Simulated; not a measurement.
All-electron atom: Lv I in [Rn] 5f14 6d10 7p6 (a chosen configuration; the ground configuration is not known). Calculated with a radial shooting solver on a logarithmic mesh with Libxc functionals: scalar-relativistic Kohn-Sham, BLYP, spin-unpolarised, spherical densities, point nucleus.

Normalised radial functions P(r) = r R(r), r in bohr:

| r | 7p |
|---|---|
| 0.001122 | 0.0030 |
| 0.001317 | 0.0038 |
| 0.001533 | 0.0048 |
| 0.0018 | 0.0061 |
| 0.002112 | 0.0077 |
| 0.002478 | 0.0097 |
| 0.002908 | 0.0121 |
| 0.003413 | 0.0152 |
| 0.003973 | 0.0187 |
| 0.004662 | 0.0232 |
| 0.005471 | 0.0285 |
| 0.006421 | 0.0348 |
| 0.007535 | 0.0421 |
| 0.008772 | 0.0498 |
| 0.01029 | 0.0586 |
| 0.01208 | 0.0675 |
| 0.01418 | 0.0760 |
| 0.01664 | 0.0827 |
| 0.01937 | 0.0863 |
| 0.02273 | 0.0853 |
| 0.02667 | 0.0774 |
| 0.0313 | 0.0608 |
| 0.03673 | 0.0347 |
| 0.04276 | 0.0016 |
| 0.05018 | -0.0387 |
| 0.05888 | -0.0782 |
| 0.0691 | -0.1074 |
| 0.08109 | -0.1153 |
| 0.09516 | -0.0931 |
| 0.1108 | -0.0424 |
| 0.13 | 0.0329 |
| 0.1526 | 0.1086 |
| 0.179 | 0.1539 |
| 0.2101 | 0.1419 |
| 0.2446 | 0.0695 |
| 0.287 | -0.0502 |
| 0.3368 | -0.1657 |
| 0.3953 | -0.2185 |
| 0.4638 | -0.1702 |
| 0.54 | -0.0367 |
| 0.6337 | 0.1441 |
| 0.7436 | 0.2894 |
| 0.8727 | 0.3325 |
| 1.024 | 0.2461 |
| 1.192 | 0.0626 |
| 1.399 | -0.1841 |
| 1.642 | -0.4207 |
| 1.927 | -0.5938 |
| 2.261 | -0.6759 |
| 2.653 | -0.6669 |
| 3.089 | -0.5919 |
| 3.625 | -0.4725 |
| 4.254 | -0.3420 |
| 4.992 | -0.2241 |
| 5.858 | -0.1317 |
| 6.819 | -0.0710 |
| 8.003 | -0.0324 |
| 9.391 | -0.0127 |

7p: eigenvalue -6.470 eV, 5 radial nodes at r = 0.0430, 0.122, 0.269, 0.558, 1.24 bohr, <r> = 2.87 bohr, 90 % of the charge inside 4.24 bohr.

Time and hardware: the run behind this took 0.26 s on one thread (processor not recorded).
